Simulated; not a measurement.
Values are calculated unless marked as measured or tabulated.
The cerium ion Ce20+, configuration [Ar] 3d10 4s1 4p6 4d2 5s1 (not the ground configuration). Level of theory: Dirac Kohn-Sham, BLYP, spin-unpolarised, spherical densities, point nucleus; open shells are shared between the two j in proportion to 2j + 1 (a radial shooting solver on a logarithmic mesh with Libxc functionals).

Unscreened Slater integrals over Kohn-Sham orbitals (cm^-1). Large and small components are both included.

integral          value
F0(5s1/2,5s1/2)  181630
F0(5s1/2,4d5/2)  215510
G2(5s1/2,4d5/2)   25566
F0(5s1/2,4d3/2)  215940
G2(5s1/2,4d3/2)   25178
F0(5s1/2,4p3/2)  216620
G1(5s1/2,4p3/2)   21827
F0(4d5/2,4d5/2)  309520
F2(4d5/2,4d5/2)  158870
F4(4d5/2,4d5/2)  107960
F0(4d5/2,4d3/2)  310920
F2(4d5/2,4d3/2)  159490
G2(4d5/2,4d3/2)  159180
G4(4d5/2,4d3/2)  108170
F0(4d5/2,4p3/2)  312870
F2(4d5/2,4p3/2)  161760
G1(4d5/2,4p3/2)  203180
G3(4d5/2,4p3/2)  129460
F0(4d3/2,4d3/2)  312350
F2(4d3/2,4d3/2)  160160
F0(4d3/2,4p3/2)  314310
F2(4d3/2,4p3/2)  162410
G1(4d3/2,4p3/2)  203300
G3(4d3/2,4p3/2)  129680
F0(4p3/2,4p3/2)  316940
F2(4p3/2,4p3/2)  166540

The calculation behind this took 0.13 s on one thread (processor not recorded).
